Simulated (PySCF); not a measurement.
C2H9NSi. Atoms are numbered in the order given.

```xyz
13

Si    -0.0614     0.1213     0.3446
C     -1.2016     1.0148    -0.8702
C      1.7206     0.3273    -0.2234
N     -0.3673    -1.5854     0.5295
H     -0.2652     0.7284     1.6958
H     -1.0894     0.6107    -1.8906
H     -2.2599     0.9058    -0.5808
H     -0.9736     2.0936    -0.9087
H      2.4190    -0.1425     0.4865
H      1.8732    -0.1410    -1.2108
H      1.9863     1.3927    -0.3188
H     -0.1590    -2.2115    -0.2437
H     -1.2141    -1.8895     1.0017
```
Charge 0, spin multiplicity 1.

Geometry optimised at B3LYP-D3(BJ)/def2-SVP. The values are those of a single conformer.

Calculation: HF/def2-TZVP run with PySCF.

ESP charges are fitted to the potential on shells at 1.4 to 2.0 van der Waals radii. Atomic charges (e):

| atom | meta-Löwdin | Mulliken | Löwdin | IAO | ESP fit |
|---|---|---|---|---|---|
| Si1 | 1.06 | 0.68 | 0.22 | 1.25 | 1.22 |
| C2 | -0.59 | -0.50 | -0.45 | -0.72 | -0.98 |
| C3 | -0.58 | -0.51 | -0.43 | -0.71 | -0.81 |
| N4 | -0.78 | -0.75 | -0.30 | -0.90 | -1.20 |
| H5 | -0.18 | -0.08 | -0.05 | -0.21 | -0.23 |
| H6 | 0.10 | 0.11 | 0.11 | 0.12 | 0.22 |
| H7 | 0.10 | 0.11 | 0.12 | 0.13 | 0.21 |
| H8 | 0.10 | 0.11 | 0.12 | 0.13 | 0.21 |
| H9 | 0.11 | 0.13 | 0.12 | 0.14 | 0.18 |
| H10 | 0.10 | 0.11 | 0.12 | 0.13 | 0.20 |
| H11 | 0.10 | 0.11 | 0.12 | 0.13 | 0.17 |
| H12 | 0.22 | 0.24 | 0.15 | 0.25 | 0.41 |
| H13 | 0.23 | 0.24 | 0.15 | 0.26 | 0.40 |

Computed Mayer and Wiberg (Löwdin basis) orders of the bonds:
| bond | Mayer | Wiberg |
|---|---|---|
| Si1–C2 | 0.94 | 1.16 |
| Si1–C3 | 0.98 | 1.16 |
| Si1–N4 | 1.04 | 1.44 |
| Si1–H5 | 0.99 | 0.90 |
| C2–H6 | 0.96 | 0.91 |
| C2–H7 | 0.97 | 0.92 |
| C2–H8 | 0.96 | 0.91 |
| C3–H9 | 0.97 | 0.91 |
| C3–H10 | 0.96 | 0.91 |
| C3–H11 | 0.96 | 0.91 |
| N4–H12 | 0.92 | 0.97 |
| N4–H13 | 0.92 | 0.97 |
